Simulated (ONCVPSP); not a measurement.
La (Z = 57) ONCV: all-electron and pseudo phase curves

```json
{"Element": "lanthanum (La)", "Generator": "ONCVPSP 4.0.1", "Type": "optimised norm-conserving Vanderbilt (ONCV)", "Functional": "PBE", "Relativity": "fully relativistic", "Frozen core": "[Kr] 4d10", "Valence charge": "11", "Reference configuration": "5s2 5p6 5d2 6s1", "Partial waves": "5s+6s: rc 2.65 bohr, ncon 3, nbas 8, qcut 4.4 1/bohr, 2 projectors; 5p: rc 2.65 bohr, ncon 5, nbas 8, qcut 5.5 1/bohr, 3 projectors, debl 2.4 Ha; 5d: rc 3.55 bohr, ncon 4, nbas 9, qcut 5 1/bohr, 3 projectors, debl 3.4 Ha; f scattering state at 0.25 Ha: rc 3.55 bohr, ncon 4, nbas 8, qcut 3 1/bohr, 2 projectors, debl 2.6 Ha", "Local potential": "polynomial inside 1.90 bohr (lpopt 3, dvloc0 6 Ha)", "Core correction": "Teter function, fcfact 4.5, rcfact 1.3"}
```

Open shells are filled in proportion to 2j + 1.

In the f channel the program set the typed energies aside and used -0.096, 2.504 Ha (j = l + 1/2; the other j can differ).

The phase is arctan(r·R′/R) of the radial function R(r), unwrapped; energies in Ha, scanned from -3 to 5 Ha. A pole is an energy at which the radial function vanishes at the test radius. The pseudo phase is shifted by a multiple of π to meet the all-electron one at the reference energy, and phase errors are pseudo minus all-electron; the curves can meet again beyond the range given. Levels narrower than the energy grid can be missing from the lists of poles.

```json
{"channel": "s", "radius (bohr)": "2.69", "reference energy (Ha)": "-0.11", "poles, all-electron": "-1.25, 2.34", "poles, pseudo": "-1.25, 2.20", "unbroken range about the reference energy with phases within 0.05 rad": "below 2.9", "phase error 1 Ha above the reference energy (rad)": "-0.005"}
{"channel": "p3/2", "radius (bohr)": "2.69", "reference energy (Ha)": "-0.74", "poles, all-electron": "-0.47, 3.14", "poles, pseudo": "-0.47, 3.14", "unbroken range about the reference energy with phases within 0.05 rad": "the whole range", "phase error 1 Ha above the reference energy (rad)": "+0.000"}
{"channel": "p1/2", "radius (bohr)": "2.69", "reference energy (Ha)": "-0.83", "poles, all-electron": "-0.61, 2.94", "poles, pseudo": "-0.61, 2.94", "unbroken range about the reference energy with phases within 0.05 rad": "the whole range", "phase error 1 Ha above the reference energy (rad)": "+0.000"}
{"channel": "d5/2", "radius (bohr)": "3.61", "reference energy (Ha)": "-0.08", "poles, all-electron": "0.14, 1.93, 4.75", "poles, pseudo": "0.14, 1.95, 4.76", "unbroken range about the reference energy with phases within 0.05 rad": "below 0.5", "phase error 1 Ha above the reference energy (rad)": "+0.145"}
{"channel": "d3/2", "radius (bohr)": "3.61", "reference energy (Ha)": "-0.08", "poles, all-electron": "0.12, 1.90, 4.72", "poles, pseudo": "0.13, 1.94, 4.73", "unbroken range about the reference energy with phases within 0.05 rad": "below 0.5", "phase error 1 Ha above the reference energy (rad)": "+0.180"}
{"channel": "f7/2", "radius (bohr)": "3.61", "reference energy (Ha)": "-0.10", "poles, all-electron": "-0.08, 1.14, 3.07", "poles, pseudo": "-0.07, 3.04", "unbroken range about the reference energy with phases within 0.05 rad": "-0.1 to -0.1", "phase error 1 Ha above the reference energy (rad)": "+2.680"}
{"channel": "f5/2", "radius (bohr)": "3.61", "reference energy (Ha)": "-0.10", "poles, all-electron": "-0.09, 1.13, 3.06", "poles, pseudo": "-0.09, 3.03", "unbroken range about the reference energy with phases within 0.05 rad": "-0.1 to -0.1", "phase error 1 Ha above the reference energy (rad)": "+2.680"}
```

Phases in the s channel:

```csv
E (Ha),all-electron,pseudo
-2.98,1.355,1.355
-2.54,1.317,1.317
-2.10,1.240,1.240
-1.66,0.841,0.841
-1.22,-1.596,-1.596
-0.78,-1.819,-1.819
-0.34,-2.027,-2.028
0.10,-2.635,-2.635
0.54,-3.978,-3.983
0.98,-4.424,-4.429
1.42,-4.574,-4.581
1.86,-4.653,-4.664
2.30,-4.708,-4.726
2.74,-4.755,-4.790
3.18,-4.808,-4.897
3.62,-4.884,-5.314
4.06,-5.047,-7.366
4.50,-5.806,-7.685
4.94,-7.337,-7.773
```

Time and hardware: the ONCVPSP run behind this needed 14 s (wall time) on one thread (processor not recorded).
